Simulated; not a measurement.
Gas-phase electronic energies from the program, PBE0-D4/def2-TZVP geometries. CBS: MP2 limit from def2 TZ/QZ plus the TZ coupled-cluster correction, frozen cores. Each species was taken in one conformer, which may not be the lowest.

`CC(F)(F)[SiH3]` → `CC(F)[SiH2]F`  (isomerisation)

```csv
level,ΔE (kcal/mol)
CCSD/def2-TZVPP,-42.5
HF/def2-QZVPP,-43.8
```

What does CCSD(T)/CBS give? (Estimate.)

Computed: -43.0 kcal/mol. The listed levels differ from it by 0.5, -0.8 kcal/mol.

Largest T1 diagnostic among the species: 0.012.

From PBE to PBE0 (25 % exact exchange), in def2-TZVPP and without D4, ΔE moves by −1.6 kcal/mol.

CCSD(T)/CBS has its own doubt, a few kJ/mol and more with outer-core shells, so smaller differences from it don't rank the levels.

Wall-clock times of runs on species here: CCSD(T)/def2-TZVPP single point (2 runs), 2.2 to 3 min each. They ran on 4 threads of Arm Neoverse V1 or Arm Neoverse V2. Shared hosts; development build.
